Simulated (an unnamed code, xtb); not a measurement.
## BrFGeH2Si: which of two structures lies lower

We compare I, a singlet given by its coordinates, with II, `F[SiH2][Ge][Br]`, a singlet. Both are isolated molecules in the gas phase, relaxed with r2SCAN-D4/def2-SVP; the shapes shown needn't be the lowest conformers.

I (Å):

```
atom    x (Å)    y (Å)    z (Å)
  Br   2.4325  -0.4568   0.1559
   F  -0.3798  -0.9409   1.2432
  Ge  -1.0474  -0.0485  -2.0159
  Si   0.2521  -0.6649  -0.2263
   H   0.4123   0.2099  -2.6027
   H  -0.3734   0.8909  -0.6430
```

Close contacts (Å): Br1–Si4 2.22, F2–Si4 1.62, Ge3–Si4 2.30, Ge3–H5 1.59, Ge3–H6 1.79, Si4–H6 1.73.

II (Å):

```csv
atom,x (Å),y (Å),z (Å)
Br,-2.6514,0.4227,0.7327
F,1.8295,0.8277,-1.1701
Ge,-1.0263,2.0855,0.3156
Si,0.3806,0.2853,-0.6314
H,0.6428,-0.7539,0.4129
H,-0.3259,-0.3509,-1.7869
```

Energies in hartree; the thermal terms are from r2SCAN-D4/def2-SVP harmonic frequencies (ideal gas, rigid rotor, one conformer each, 298.15 K, 1 atm) and include the zero-point energy:

|  | I | II |
| --- | --- | --- |
| E, CCSD(T)/def2-SVP | −5037.379534 | −5037.399001 |
| E, MP2/def2-SVP | −5037.341832 | −5037.359499 |
| E, MP2/def2-TZVPP | −5038.319011 | −5038.332626 |
| zero-point energy | 0.018891 | 0.020520 |
| H(298 K) − E | 0.025905 | 0.027969 |
| G(298 K) − E | −0.013601 | −0.012976 |

Problem. Correct the CCSD(T) difference for the basis set by the MP2 change, then work out ΔE, ΔE₀, ΔH and ΔG for I → II in kJ/mol (1 Eh = 2625.50 kJ/mol) and the equilibrium ratio [II]/[I].

Solution. 1. Differences II − I: CCSD(T) −0.019467, MP2 in the small set −0.017667, MP2 in the large set −0.013615 Eh.
2. ΔE = −0.019467 + (−0.013615 − (−0.017667)) = −0.015415 Eh = −40.47 kJ/mol.
3. ΔE₀ = ΔE + ΔZPE = −0.015415 + (+0.001629) Eh = −36.20 kJ/mol.
4. ΔH = ΔE + (+0.002064) Eh = −35.05 kJ/mol.
5. ΔG = ΔE + (+0.000625) Eh = −38.83 kJ/mol, so ΔS = (ΔH − ΔG)/T = +12.7 J/(mol K).
6. kT = 0.9442 mEh, so K = [II]/[I] = exp(−ΔG/kT) = exp(+15.66) ≈ 6.4 × 10^6.

Structure II is favoured at this temperature. An error of 4 kJ/mol in ΔG would change K by a factor of 5. Mirror images and further conformers aren't counted.

Other levels gave ΔE = −27.2 (r2SCAN-D4/def2-SVP); −96.1 (HF/def2-SVP); −46.4 (MP2/def2-SVP); −51.1 (CCSD(T)/def2-SVP) kJ/mol. The correlated steps freeze 24 core orbitals; the filled d shell of Br and Ge is correlated, in a basis made for valence electrons. Programs: unnamed code.

The unnamed code was a development build.
